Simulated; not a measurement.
Several settings on one geometry of GaMe3 (C₃H₉Ga) (that of the charge 0 singlet, r2SCAN-D4/def2-SVP). The program on 4 threads of Arm Neoverse V2 on a shared host; times are rough.

| atom | x (Å) | y (Å) | z (Å) |
| --- | --- | --- | --- |
| Ga1 | 0.000 | 0.001 | -0.009 |
| C2 | 1.972 | -0.023 | -0.015 |
| H3 | 2.399 | -1.036 | -0.062 |
| H4 | 2.356 | 0.470 | 0.894 |
| H5 | 2.360 | 0.558 | -0.869 |
| C6 | -0.967 | 1.720 | -0.006 |
| H7 | -1.568 | 1.811 | 0.916 |
| H8 | -1.682 | 1.761 | -0.845 |
| H9 | -0.305 | 2.596 | -0.071 |
| C10 | -1.005 | -1.696 | 0.011 |
| H11 | -2.097 | -1.561 | -0.019 |
| H12 | -0.755 | -2.272 | 0.919 |
| H13 | -0.709 | -2.327 | -0.845 |

Totals from different functionals, basis sets or treatments of relativity can't be compared as stabilities.

The 6-31G sets use Cartesian d functions. B3LYP takes the VWN-RPA correlation.

The spins typed aren't always the lowest for that charge.

Question: Give the basis size and estimate the energy, ⟨S²⟩ and time of these runs.

```tsv
run	method	charge	state	further keys
1	UHF/STO-3G	0	singlet	final_grid: {core_spheres: 8, valence_spheres: 7, degree: 23}; point_charges: [{charge: -1.00, position_ang: [6.867, 0.999, -0.804]}]; scf: {omitted_lower_state_checks: [starts]}; forces asked
2	UKS PBE0/6-31G	1	doublet	nuclear_model: gaussian; forces asked
3	RKS B3LYP/def2-SVP	0	singlet	nuclear_model: gaussian; scf: {omitted_lower_state_checks: [starts]}
```

Answer: 
| run | functions | energy (Eh) | ⟨S²⟩ | wall time |
| --- | --- | --- | --- | --- |
| 1 | 42 | -2018.3496 | 0.00 | 0.35 s |
| 2 | 74 | -2043.4829 | 0.76 | 10 s |
| 3 | 119 | -2044.3052 | – | 1.1 s |
